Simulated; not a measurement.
Cartesian coordinates (Å):
```xyz
50

Ga     0.5390    -1.7966    -0.6854
N     -0.6045    -2.7769     0.5812
N     -0.5653    -0.5653    -1.6724
N      1.7072    -0.5089     0.5498
Ga    -1.7469    -4.1107    -0.5456
Ga    -1.7291    -1.7290    -2.9201
Ga    -1.8331    -1.8331     1.7343
Ga    -1.7966     0.5391    -0.6854
Ga     0.5143     0.5143    -2.9253
Ga     0.5554     0.5554     1.6321
Ga     2.8797     0.4933    -0.6573
N     -2.8060    -2.8060    -1.6062
N     -2.7769    -0.6045     0.5812
N     -0.5328    -0.5328     2.8292
N     -0.5089     1.7072     0.5499
N      1.7020     1.7020    -1.5933
Ga    -4.1108    -1.7468    -0.5456
Ga     0.4934     2.8797    -0.6573
N      1.7332     1.7332     2.8349
N      3.9440     1.7521     0.6559
Ga     2.9703     2.9703     1.8609
N      1.7522     3.9440     0.6559
H      1.6566    -2.6676    -1.3741
H     -0.0227    -3.4244     1.1351
H      2.2725    -1.1699     1.1039
H     -0.7008    -4.9006    -1.4430
H     -2.6526    -4.8588     0.5306
H     -0.7244    -2.6923    -3.6899
H     -2.6923    -0.7244    -3.6899
H     -2.5639    -2.5639     2.9234
H     -2.6676     1.6566    -1.3741
H      1.6421    -0.3404    -3.6424
H     -0.3404     1.6421    -3.6424
H      4.0258    -0.2798    -1.4016
H     -3.3956    -3.3955    -2.2193
H     -3.4244    -0.0226     1.1351
H     -1.1385     0.0198     3.4530
H      0.0198    -1.1385     3.4530
H     -1.1699     2.2725     1.1039
H      2.2407     2.2407    -2.2894
H     -4.9007    -0.7008    -1.4430
H     -4.8589    -2.6526     0.5306
H     -0.2797     4.0258    -1.4016
H      1.1366     2.2865     3.4695
H      2.2865     1.1366     3.4695
H      4.5907     1.1565     1.1962
H      4.5760     2.3011     0.0518
H      3.8477     3.8477     2.8345
H      1.1565     4.5907     1.1962
H      2.3012     4.5759     0.0518
```
Charge 0, multiplicity 1.

Question: Estimate the total energy, HOMO, HOMO–LUMO gap, vertical ionisation energy (Delta-SCF) and dipole moment that PBE-D3(BJ)/def2-SVP returns for this input.

Answer: 
```json
{
  "total_energy": "-21786.1163 Ha",
  "HOMO": "-4.97 eV",
  "HOMO–LUMO gap": "2.89 eV",
  "vertical ionisation energy (Delta-SCF)": "6.94 eV",
  "dipole_moment": "23.23 D"
}
```
